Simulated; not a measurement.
WO2(CH3)2 (C2H6O2W), 11 atoms. Hardware: 4 threads of Intel Xeon 6975P-C on a shared host.

In the def2 sets W takes a core potential; there is no spin–orbit coupling. Correlated methods freeze 4 core orbitals; core or outer-core shells of W are correlated, in sets that lack core-valence functions.

(1) How many basis functions does each of these runs have, and roughly what does it cost? LC-ωPBE (ω = 0.15 bohr⁻¹)/def2-TZVP, charge 0 singlet, energy, from earlier orbitals; CCSD(T)/def2-TZVP, charge 0 singlet, energy, from earlier orbitals; PBE0-D4/def2-TZVP, charge 0 triplet at the geometry of the charge 0 singlet, energy; PBE0-D4/def2-SVP, charge -1 doublet at the geometry of the charge 0 singlet, energy with a search over starts; LC-ωPBE (ω = 0.15 bohr⁻¹)/def2-TZVP, charge -1 doublet at the geometry of the charge 0 singlet, energy, from earlier orbitals; r2SCANh-D4/def2-TZVP, charge 0 singlet, energy, from earlier orbitals; BHLYP-D4/def2-TZVP, charge 0 singlet, energy, from earlier orbitals; PBE0-D4/def2-SVP, charge 0 singlet, energy, from earlier orbitals; PBE0-D4/def2-SVP, charge 1 doublet, relaxation, 7 steps; PBE-D4/def2-TZVP, charge 0 singlet, energy, from earlier orbitals; LC-ωPBE (ω = 0.10 bohr⁻¹)/def2-TZVP, charge -1 doublet at the geometry of the charge 0 singlet, energy, from earlier orbitals; PBE-D4/def2-SVP, charge 0 singlet, energy, from earlier orbitals.

## Answers

(1) Other jobs shared the machine, so times can vary by a factor of up to 3. A dash marks memory too small to be measured apart from the calling script's.

```csv
run,functions,fitting or Cholesky vectors,wall time,peak host memory (GiB)
"PBE-D4/def2-SVP, charge 0 singlet, energy, from earlier orbitals",118,1257,0.65 s,–
"PBE0-D4/def2-SVP, charge 0 singlet, energy, from earlier orbitals",118,1297,0.75 s,–
"PBE-D4/def2-TZVP, charge 0 singlet, energy, from earlier orbitals",200,1250,1 s,–
"LC-ωPBE (ω = 0.15 bohr⁻¹)/def2-TZVP, charge 0 singlet, energy, from earlier orbitals",200,1250,1.2 s,–
"BHLYP-D4/def2-TZVP, charge 0 singlet, energy, from earlier orbitals",200,1523,1.4 s,–
"r2SCANh-D4/def2-TZVP, charge 0 singlet, energy, from earlier orbitals",200,1250,1.9 s,–
"PBE0-D4/def2-SVP, charge -1 doublet at the geometry of the charge 0 singlet, energy with a search over starts",118,1297,2 s,–
"LC-ωPBE (ω = 0.15 bohr⁻¹)/def2-TZVP, charge -1 doublet at the geometry of the charge 0 singlet, energy, from earlier orbitals",200,1250,2.4 s,–
"LC-ωPBE (ω = 0.10 bohr⁻¹)/def2-TZVP, charge -1 doublet at the geometry of the charge 0 singlet, energy, from earlier orbitals",200,1250,3 s,–
"PBE0-D4/def2-TZVP, charge 0 triplet at the geometry of the charge 0 singlet, energy",200,1326,9.5 s,0.89
"PBE0-D4/def2-SVP, charge 1 doublet, relaxation, 7 steps",118,1284,11 s,–
"CCSD(T)/def2-TZVP, charge 0 singlet, energy, from earlier orbitals",200,1470,32 s,3.4
```
